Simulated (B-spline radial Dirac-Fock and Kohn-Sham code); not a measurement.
## Th 5p3/2: cross section and angular parameters

System: the Th atom, configuration [Rn] 6d2 7s2; threshold 182.0 eV (tabulated edge). Level of theory: Dirac-Hartree-Slater photoionisation with a Latter tail; cross sections with all multipoles, angular parameters from the dipole term and its interference with E2; a B-spline atomic structure program.

```tsv
hν (eV)	σ (kb)	β	γ	δ
200	322	-0.321	0.121	0.010
296	?	?	?	?
300	195	-0.363	-0.090	0.038
320	183	-0.272	-0.106	0.047
400	147	0.070	-0.063	0.060
738	73.8	0.851	0.261	0.036
770	69.8	0.892	0.277	0.033
884	58.1	1.014	0.316	0.024
899	56.8	1.028	0.319	0.024
1000	49.2	1.111	0.334	0.018
1110	42.6	1.185	0.338	0.013
2320	13.6	1.554	0.136	-0.005
2450	12.4	1.573	0.114	-0.005
2700	10.5	1.603	0.074	-0.004
4380	4.35	1.715	-0.051	0.004
5190	3.12	1.740	-0.043	0.008
5220	3.09	1.741	-0.042	0.009
5414.7	2.87	1.746	-0.035	0.009
6340	2.08	1.762	0.015	0.013
8047.8	1.26	1.775	0.161	0.019
10500	0.698	1.775	0.428	0.026
10800	0.654	1.774	0.463	0.027
```

Question: Give the values at 296 eV.

Answer: σ = 197 kb, β = -0.381, γ = -0.084, δ = 0.036.

Values without a named source are computed, but for edge energies of neutral atoms, which are taken from tables.
